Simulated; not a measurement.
Pu VIII, 87 electrons, occupied as [Hg] 5f3 6p4.

Calculated with a radial shooting solver on a logarithmic mesh with Libxc functionals: scalar-relativistic Kohn-Sham, PBE, spin-unpolarised, spherical densities, point nucleus.

Energy parts (hartree):
total: -29559.9142
kinetic: 35153.7030
electron-nucleus: -74890.3784
Hartree: 10664.1527
exchange-correlation: -487.3915

Orbitals (lengths in bohr, moments of r in powers of bohr; r(max) is where P^2 peaks):
| orbital | occ. | eigenvalue (hartree) | <r^2> | r(max) |
|---|---|---|---|---|
| 1s | 2 | -4502.000 | 0.0002455 | 0.007795 |
| 2s | 2 | -851.5089 | 0.003660 | 0.04666 |
| 2p | 6 | -701.8989 | 0.003317 | 0.04016 |
| 3s | 2 | -219.0715 | 0.02345 | 0.1323 |
| 3p | 6 | -177.7901 | 0.02540 | 0.1357 |
| 3d | 10 | -143.3341 | 0.02119 | 0.1110 |
| 4s | 2 | -59.08257 | 0.1077 | 0.2942 |
| 4p | 6 | -45.61726 | 0.1266 | 0.3157 |
| 4d | 10 | -32.53122 | 0.1377 | 0.3185 |
| 4f | 14 | -18.81389 | 0.1351 | 0.2755 |
| 5s | 2 | -15.86594 | 0.4541 | 0.6076 |
| 5p | 6 | -11.64287 | 0.5773 | 0.6760 |
| 5d | 10 | -7.30032 | 0.7823 | 0.7590 |
| 6s | 2 | -4.92209 | 1.960 | 1.255 |
| 6p | 4 | -3.75331 | 2.682 | 1.458 |
| 5f | 3 | -3.27382 | 1.479 | 0.9412 |
| 6d | 0 | -2.55096 | 4.219 | 1.806 |
| 7s | 0 | -2.24997 | 7.070 | 2.489 |

The highest occupied level is 5f at -89.085 eV. The density falls to 0.001 e/bohr^3 at r = 3.01 bohr.

Timing: the run behind this took 0.25 s (wall time) on one thread (processor not recorded).
